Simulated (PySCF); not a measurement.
In(F)2(OH)(OH2) (F2H3InO2), SMILES O.[F][In]([OH])[F] (of its parts, which are bonded in the computed structure), neutral, multiplicity 1.

Coordinates come from a r2SCAN-D4/def2-SVP optimisation. The structure was generated by enumeration; whether it is a known compound was not checked. The def2 effective core potentials stand for the cores of In; spin–orbit coupling is left out. The values are those of a single conformer.

Two levels are set side by side: TDDFT-PBE/def2-SVPD (PySCF) and TDDFT-CAM-B3LYP/def2-SVPD (PySCF). Vertical, same geometry. The lowest singlet is HOMO→LUMO 100 % with PBE and HOMO→LUMO 94 % with the other functional; states are paired by order. Differences are taken from unrounded values.

```
quantity                               TDDFT-CAM-B3LYP  TDDFT-PBE  TDDFT-PBE minus TDDFT-CAM-B3LYP
-------------------------------------  ---------------  ---------  -------------------------------
lowest singlet excitation (eV)                    5.42       4.36                            -1.06
lowest triplet excitation (TDA) (eV)              4.93       3.98                            -0.96
first bright state (f over 0.05) (eV)             6.47       5.32                            -1.15
its oscillator strength                           0.15       0.06                            -0.09
```

Functionals without exact exchange tend to place singlet excitations lower, as here. Differences between two approximate levels are no errors against the true value.

Rough cost on one machine, each run with all the roots and properties that it gave: TDDFT-CAM-B3LYP against TDDFT-PBE about 5 times.
